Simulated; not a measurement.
Consider the substitution at a C–N bond: `N/C=C/[SiH3]` + HCl → `[SiH3]/C=C/Cl` + NH₃.

Gas-phase electronic energies from the program, PBE0-D4/def2-TZVP geometries. CCSD(T)/CBS is the MP2 limit (def2-TZVPP, def2-QZVPP) plus CCSD(T) − MP2 in def2-TZVPP, frozen cores. This one scheme is used for every species. Double bonds are as drawn, so ΔE can hold a change between cis and trans. Functionals use def2-TZVPP. B3LYP here is the variant with VWN-RPA as its local correlation; programs differ in this. HSE06 is defined as in plane-wave codes. One conformer a species, not always the lowest.

```json
{"level": "B3LYP-D4", "ΔE (kcal/mol)": "5.5"}
{"level": "r2SCAN0-D4", "ΔE (kcal/mol)": "6.3"}
{"level": "BHLYP-D4", "ΔE (kcal/mol)": "6.1"}
{"level": "ωB97X-V", "ΔE (kcal/mol)": "5.6"}
{"level": "PBE0", "ΔE (kcal/mol)": "6.1"}
{"level": "r2SCAN0", "ΔE (kcal/mol)": "6.3"}
{"level": "HSE06", "ΔE (kcal/mol)": "6.1"}
{"level": "CCSD(T)/def2-TZVPP", "ΔE (kcal/mol)": "4.3"}
```

(1) What does CCSD(T)/CBS give? (Estimate.)

Largest T1 diagnostic among the species: 0.012.

## Answers

(1) Computed: +3.9 kcal/mol. The listed levels differ from it by 1.6, 2.4, 2.2, 1.7, 2.2, 2.4, 2.2, 0.4 kcal/mol.

At CCSD(T), def2-SVP lies +4.5 kcal/mol from the extrapolated value and def2-TZVPP +0.5 kcal/mol. In def2-TZVPP, CCSD(T) changes the Hartree–Fock value by −2.0 kcal/mol (the triples alone add −0.4 kcal/mol) and MP2 changes it by −2.2 kcal/mol.

CCSD(T)/CBS has its own doubt, a few kJ/mol and more with outer-core shells, so smaller differences from it don't rank the levels.

Wall-clock times of runs on species here (2 to 11 atoms): CCSD(T)/def2-SVP single point (4 runs), 0.1 to 3.3 s each; B3LYP-D4/def2-TZVPP single point (4 runs), 0.25 to 6 s each; PBE0-D4/def2-TZVP relaxation (4 runs), 0.65 to 31 s each; PBE0-D4/def2-TZVP vibrational analysis (4 runs), 1.5 s to 2.5 min each. They ran on 2 threads of AMD EPYC 7R13 or Arm Neoverse V2 (where recorded). Some hosts were shared, so the times are rough. The program was a development build.
